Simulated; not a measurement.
A set of 12 reactions (ligand exchange), with CCSD(T)/CBS values in kJ/mol:

| reaction | ΔE |
| --- | --- |
| `[CH3][Ge]([NH2])([F])[F]` + NH₃ → `[NH2][Ge]([NH2])([F])[F]` + CH₄ | -25.9 |
| `[CH3][SnH]([NH2])[OH]` + H–F → `[CH3][SnH]([NH2])[F]` + H₂O | -38.5 |
| `[SiH3][NH][AlH][Cl]` + `CO[SiH](O)O` → `CO[SiH](O)O[SiH3]` + `[NH2][AlH][Cl]` | -52.4 |
| `[AlH2][B]1CC1` + HCl → `ClB1CC1` + `[AlH3]` | -78.9 |
| `C#C[CH](O)[GeH3]` + CH₃SH → `C[S][GeH3]` + `C#CCO` | -65.3 |
| `O[SiH2]OCS` + `CO[SiH2]S` → `CO[SiH2]S[SiH2]O` + `OCS` | 34.7 |
| `CB([SiH3])CCl` + H–F → `CB(F)[SiH3]` + `CCl` | -127.0 |
| `C[Si](C)(C)C` + `Cl[Si](Cl)(Cl)[SeH]` → `C[Si](C)(C)[Se][Si](Cl)(Cl)Cl` + CH₄ | -97.9 |
| `PBS` + `CNC` → `CN(C)P` + `BS` | 35.5 |
| `F[SiH]([SiH3])S` + NH₃ → `N[SiH]([SiH3])S` + H–F | 82.6 |
| `CCO[SiH2]Cl` + `C=CCN` → `C=CCN[SiH2]Cl` + `CCO` | 33.5 |
| `[SiH3][NH][AlH][Cl]` + `OBS` → `SB[O][AlH][Cl]` + `N[SiH3]` | -37.5 |

Gas-phase electronic energies from the program, PBE0-D4/def2-TZVP geometries. CCSD(T)/CBS adds triple-zeta CCSD(T) − MP2 to the extrapolated MP2 energy (def2 sets, frozen cores). This one scheme is used for every species. DFT in def2-TZVPP. B3LYP here is the variant with VWN-RPA as its local correlation; programs differ in this. def2 core potentials past Kr. For Ge, Se, Sn outer-core shells are correlated without core-valence functions, which leaves a few kJ/mol of doubt a bond. Scalar relativity is left out up to krypton. Each species was taken in one conformer, which may not be the lowest. Close contacts that the SMILES don't draw, and that count in the energies: Cl···B 2.32 Å in `CB([SiH3])CCl`.

(1) Give the mean, mean absolute and largest difference (level minus CCSD(T)/CBS, kJ/mol) for: r2SCAN-D4, B3LYP-D4, ωB97M-V, B2PLYP, r2SCAN, B3LYP, HF/def2-TZVPP, MP2/def2-TZVPP, CCSD(T)/def2-TZVPP, HF/def2-QZVPP, MP2/def2-QZVPP, SCS-MP2/def2-QZVPP, HF/CBS(def2), MP2/CBS(def2). (Best estimate.)

The largest T1 diagnostic in the set is 0.016, for `PBS` (customary mark 0.02).

CCSD(T)/CBS is a level of theory with its own doubt, and the functionals carry their triple-zeta basis error, so these figures describe this set and don't rank the functionals.

Results:

(1) The program gave:
```csv
level,mean,mean absolute,largest
r2SCAN-D4,-0.6,3.5,-9.1
B3LYP-D4,-2.6,3.8,-12.9
ωB97M-V,-1.7,3.4,-9.3
B2PLYP,-1.2,5.9,-18.3
r2SCAN,-0.2,4.3,-11.8
B3LYP,-0.9,8.8,-28.7
HF/def2-TZVPP,-5.2,16.4,-45.2
MP2/def2-TZVPP,-1.1,3.3,-9.3
CCSD(T)/def2-TZVPP,0.7,2.0,4.3
HF/def2-QZVPP,-5.3,17.3,-45.9
MP2/def2-QZVPP,-1.5,3.2,-9.0
SCS-MP2/def2-QZVPP,-1.7,3.3,-7.5
HF/CBS(def2),-5.3,17.4,-46.0
MP2/CBS(def2),-1.7,3.6,-11.3
```

Wall-clock times of runs on species here (2 to 18 atoms): PBE0-D4/def2-TZVPP single point (43 runs), 0.15 to 17 s each on 2 to 4 threads, plus one NVIDIA H100 GPU for 5 of the runs; B97M-V/def2-TZVPP single point (36 runs), 0.45 to 19 s each on 2 to 4 threads, plus one NVIDIA H100 GPU for 2 of the runs; MP2/def2-QZVPP single point (31 runs), 4.2 to 56 s each on 2 to 4 threads, plus one NVIDIA H100 GPU for 5 of the runs; PBE0-D4/def2-TZVP vibrational analysis (34 runs), 0.8 s to 5.1 min each on 2 to 4 threads, plus one NVIDIA H100 GPU for one of the runs. They ran on various AMD EPYC, Arm Neoverse and Intel Xeon processors (where recorded). Some hosts and some GPUs were shared with other jobs. The program was a development build.
